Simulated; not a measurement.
Two isomers of C2H8BFSi: A = `BC(F)C[SiH3]`, B = `B[Si](C)(C)F`.

Calculated with an electronic-structure code (gas phase, PBE0-D4/def2-TZVP geometries, no zero-point term in ΔE). CCSD(T)/CBS is the MP2 limit (def2-TZVPP, def2-QZVPP) plus CCSD(T) − MP2 in def2-TZVPP, frozen cores. Functionals use def2-TZVPP. B3LYP here is the variant with VWN-RPA as its local correlation; programs differ in this. Each species was taken in one conformer, which may not be the lowest.

Task: Which isomer does CCSD(T)/CBS put lower? Give the gap. (Estimate.)

Result: Computed: B, by 252.8 kJ/mol.

Task: Give E(B) − E(A) in kJ/mol with PBE0-D4, B3LYP, B2PLYP, MP2/def2-TZVPP, HF/def2-TZVPP, CCSD/def2-TZVPP, CCSD(T)/def2-TZVPP. (An estimate is asked.)

Result: the program gave: PBE0-D4 -243.3, B3LYP -245.2, B2PLYP -248.4, MP2/def2-TZVPP -253.0, HF/def2-TZVPP -253.2, CCSD/def2-TZVPP -249.9, CCSD(T)/def2-TZVPP -246.8. None reverses the order clearly.

Largest T1 diagnostic: 0.012.

From PBE to PBE0 (25 % exact exchange), in def2-TZVPP and without D4, E(B) − E(A) moves by −6.9 kJ/mol.

Wall times of runs on species here (13 atoms): PBE0-D4/def2-TZVPP single point (2 runs), 2.5 to 6.5 s each; PBE0-D4/def2-TZVP vibrational analysis, 5.4 min. They ran on 4 threads of Arm Neoverse V2 (where recorded). Some hosts were shared with other jobs. The program was a development build.
